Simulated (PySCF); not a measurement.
**Computed vibrations of [No(HCN)]2+**

[No(HCN)]2+ (singlet). PySCF 2.14.0, RKS PBE0, No Stuttgart RSC 1997 with ECP60, N def2-SVP, C def2-SVP, H def2-SVP; non-relativistic Hamiltonian with scalar-relativistic core potentials where named; density fitting; no spin-orbit coupling. Central differences of gradients.

```xyz
4

No    0.0000    0.0000   -0.2783
N     0.0000    0.0000    2.0737
C     0.0000    0.0000    3.2260
H     0.0000    0.0000    4.3219
```

Run from Python with OMP_NUM_THREADS=2. Where DIIS fails, smearing, a level shift and second-order steps follow.
It took 55 s on 2 threads of Arm Neoverse V2 (shared host).

Question: What are the harmonic wavenumbers and infrared intensities?

Answer: Modes are labelled in C∞v; negative numbers are unstable modes, those under 60 cm⁻¹ near the noise; a finer grid moves soft modes by up to 10 cm⁻¹.
| cm⁻¹ | km/mol | symmetry |
| --- | --- | --- |
| 217 | 54.6 | π |
| 217 | 54.6 | π |
| 291 | 12.5 | σ+ |
| 850 | 18.9 | π |
| 850 | 18.9 | π |
| 2253 | 243.7 | σ+ |
| 3340 | 181.2 | σ+ |

Question: Is this a minimum?

Answer: Yes. Ideal gas at 298.15 K and 1 bar: S = 277.7 J/(mol K), Cp = 56.2 J/(mol K), H − H(0 K) = 13.0 kJ/mol (rigid rotor, harmonic modes, spin degeneracy alone).
